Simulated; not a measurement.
Kinetic energies: the exact non-interacting value of the Kohn-Sham orbitals and orbital-free approximations, as 100 (|E| - |E exact|)/|E exact|, negative where the magnitude is too small. Species: In2+ [Kr] 4d10 5s1; Th83+ [He] 2s2 2p3; Mo [Kr] 4d5 5s1; Se+ [Ar] 3d10 4s2 4p3. All-electron calculation, non-relativistic Kohn-Sham, PBE, spin-polarised, spherical densities, point nucleus. Program: a radial shooting solver on a logarithmic mesh with Libxc functionals. Every spin shell is full or empty, so the densities are truly spherical. Functionals are evaluated on that one density, not self-consistently.

functional	In2+	Th83+	Mo	Se+
exact (hartree)	5738.95	12774.5	3975.27	2399.41
Thomas-Fermi	-5.32	-7.88	-5.57	-6.01
TF + vW	+36.52	+58.85	+38.47	+41.28
TF + vW/9	-0.67	-0.47	-0.68	-0.76
TF + vW/5	+3.05	+5.47	+3.24	+3.45
LC94	+0.08	-0.06	+0.08	0.00
revAPBEK	+0.31	+0.46	+0.34	+0.31
Perdew 92	-0.66	-0.45	-0.67	-0.75
Thakkar	-0.56	-0.24	-0.50	-0.49
Pearson	-0.92	-2.52	-0.97	-1.13
LKT	+19.35	+35.67	+20.54	+22.28
PG1	+15.21	+29.85	+16.19	+17.62
DePristo-Kress	-0.08	-0.47	-0.06	-0.10
Ernzerhof	-0.39	+0.77	-0.37	-0.40

Cost: 4 timed runs behind this needed 0.13 to 0.31 s of wall time each, on one thread (processor not recorded).
